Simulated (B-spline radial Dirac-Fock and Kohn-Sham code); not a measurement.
**The At atom: differential elastic cross section for positrons at 2.23 keV**

Level of theory: relativistic (Dirac) partial waves in the static field of the Dirac-Fock atom, without polarisation or absorption potentials; an atomic code on a B-spline grid.

Input of the calculation (task.json; shells as n, l, electrons):

```json
{"items": [{
  "Z": 85,
  "q": 0,
  "cfg": [[1, 0, 2], [2, 0, 2], [2, 1, 6], [3, 0, 2], [3, 1, 6], [3, 2, 10], [4, 0, 2], [4, 1, 6], [4, 2, 10], [4, 3, 14], [5, 0, 2], [5, 1, 6], [5, 2, 10], [6, 0, 2], [6, 1, 5]],
  "A": 210,
  "rrms": 5.5391,
  "do": "elastic",
  "energies": [[2230.0, 1]],
  "theta": [0, 1, 2, 3, 5, 7, 10, 15, 20, 25, 30, 40, 50, 60, 70, 80, 90, 100, 110, 120, 130, 140, 150, 160, 170, 180]
}]}
```

Run with: `python xray2_run.py task.json out`

```tsv
θ (°)	dσ/dΩ (a₀²/sr)
0	236
1	223
2	187
3	143
5	70.0
7	32.4
10	12.0
15	3.71
20	1.63
25	0.884
30	0.538
40	0.240
50	0.127
60	0.0764
70	0.0503
80	0.0355
90	0.0266
100	0.0208
110	0.0170
120	0.0143
130	0.0125
140	0.0112
150	0.0103
160	0.00966
170	0.00932
180	0.00921
```

The total elastic cross section is 7.45 a₀², the first transport cross section 0.447 a₀² and the second, weighted with (3/2) sin²θ, 0.869 a₀². The mean deflection is ⟨1 − cos θ⟩ = 0.0600, and 1.3 % of the collisions scatter beyond 90°.

Phase shifts modulo π (rad) for κ = −1 to −5: 1.391, -0.570, 0.287, 0.907, 1.361.
